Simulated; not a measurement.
The plutonium ion Pu+, configuration [Rn] 5f5.5 7s1.5 (fractional occupations, a model configuration).

All-electron calculation, Dirac Kohn-Sham, BLYP, spin-unpolarised, spherical densities, point nucleus; open shells are shared between the two j in proportion to 2j + 1. Program: a radial shooting solver on a logarithmic mesh with Libxc functionals.

Energy parts (Ry):
| part | energy |
|---|---|
| total | -59386.2752 |
| kinetic | 73807.8071 |
| electron-nucleus | -154220.2925 |
| Hartree | 22025.3231 |
| exchange-correlation | -999.1129 |

Orbitals (lengths in bohr, moments of r in powers of bohr; r(max) is where P^2 peaks; r(90%) holds 90 % of the orbital's charge):
| orbital | occ. | eigenvalue (Ry) | r(90%) | r(max) |
|---|---|---|---|---|
| 1s1/2 | 2 | -8975.761 | 0.0245 | 0.007793 |
| 2s1/2 | 2 | -1690.398 | 0.0866 | 0.04692 |
| 2p1/2 | 2 | -1630.621 | 0.0749 | 0.03330 |
| 2p3/2 | 4 | -1317.070 | 0.0888 | 0.04250 |
| 3s1/2 | 2 | -429.9948 | 0.210 | 0.1326 |
| 3p1/2 | 2 | -402.9276 | 0.202 | 0.1226 |
| 3p3/2 | 4 | -330.2643 | 0.229 | 0.1409 |
| 3d3/2 | 4 | -287.9714 | 0.204 | 0.1081 |
| 3d5/2 | 6 | -273.4200 | 0.211 | 0.1129 |
| 4s1/2 | 2 | -111.2893 | 0.443 | 0.2948 |
| 4p1/2 | 2 | -99.03804 | 0.445 | 0.2907 |
| 4p3/2 | 4 | -79.88600 | 0.497 | 0.3258 |
| 4d3/2 | 4 | -60.55093 | 0.503 | 0.3132 |
| 4d5/2 | 6 | -57.05655 | 0.519 | 0.3232 |
| 4f5/2 | 6 | -31.61601 | 0.523 | 0.2735 |
| 4f7/2 | 8 | -30.68838 | 0.530 | 0.2778 |
| 5s1/2 | 2 | -25.31865 | 0.902 | 0.6091 |
| 5p1/2 | 2 | -20.48960 | 0.944 | 0.6256 |
| 5p3/2 | 4 | -15.83089 | 1.06 | 0.6979 |
| 5d3/2 | 4 | -8.79354 | 1.20 | 0.7501 |
| 5d5/2 | 6 | -8.10098 | 1.25 | 0.7735 |
| 6s1/2 | 2 | -4.18137 | 2.01 | 1.292 |
| 6p1/2 | 2 | -2.78109 | 2.28 | 1.408 |
| 6p3/2 | 4 | -2.03465 | 2.65 | 1.610 |
| 5f5/2 | 2.35714 | -0.77616 | 2.20 | 0.9791 |
| 7s1/2 | 1.5 | -0.70195 | 5.29 | 3.240 |
| 5f7/2 | 3.14286 | -0.69785 | 2.29 | 0.9993 |

The highest occupied level is 5f7/2 at -9.495 eV. The density falls to 0.001 e/bohr^3 at r = 4.77 bohr. Summed over all electrons, <r^2> = 78.06 bohr^2, which gives a Langevin (diamagnetic) susceptibility term of -61.8 x 10^-6 cm^3/mol.

Timing: the calculation behind this took 0.24 s of wall time on one thread (processor not recorded).
